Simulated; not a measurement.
**One molecule, several partners**

CH₄S (SMILES CS) beside different partners, each pair relaxed from a docking trial to one local arrangement, named by its closest contact against the van der Waals radii; a more strongly bound one may exist. Pairs that react, share a proton or have a doubtful reference are left out. Counterpoise interaction energies from the frozen fragments; negative means bound. Gas-phase electronic energies, without zero-point energy, by CCSD(T) at an estimated basis limit (MP2 extrapolated from triple and quadruple zeta, plus CCSD(T) − MP2 in triple zeta); the program, def2-TZVPPD and QZVPPD, frozen cores, on PBE0-D4/def2-TZVP (TZVPD for anions) structures. Extrapolation: Hartree–Fock as exp(−7.88 √X), correlation as X^−2.97.

```csv
partner,"closest contact, atom of CH₄S first (Å)",interaction energy (kcal/mol)
CHF₃O₃S (SMILES OS(=O)(=O)C(F)(F)F),S···H 2.06,?
Cl⁻,H···Cl 2.05,-15.12
H₂,S···H 3.01,-0.68
NH₃,H···N 2.55,-2.88
H₂S,S···H 2.60,-2.57
HF,S···H 2.14,-6.78
```

(1) What is the interaction energy with CHF₃O₃S (SMILES OS(=O)(=O)C(F)(F)F)? (An estimate is asked for; the value comes from the calculation.)

(2) Which of these pairs would not bind at these structures without electron correlation? (A judgement: the text doesn't fix the answer.)

The T1 diagnostic stays at or below 0.016.

For scale, one of the runs: CCSD(T)/def2-TZVPPD, 501 basis functions (an equivalent command: `dft run in.yaml --threads 6 --backend cuda`). Time: 41 s of wall clock on 6 CPU threads and a share of one NVIDIA H100; the host was shared. Peak host memory: 2.9 GiB.

## Answers

(1) The calculation gives: -12.47 kcal/mol. It counts from the two fragments frozen as in the pair.

(2) The calculation gives: H₂S, H₂: the Hartree–Fock interaction is repulsive at this distance, so correlation does the binding there; at its own, longer distance Hartree–Fock may still bind a polar pair.
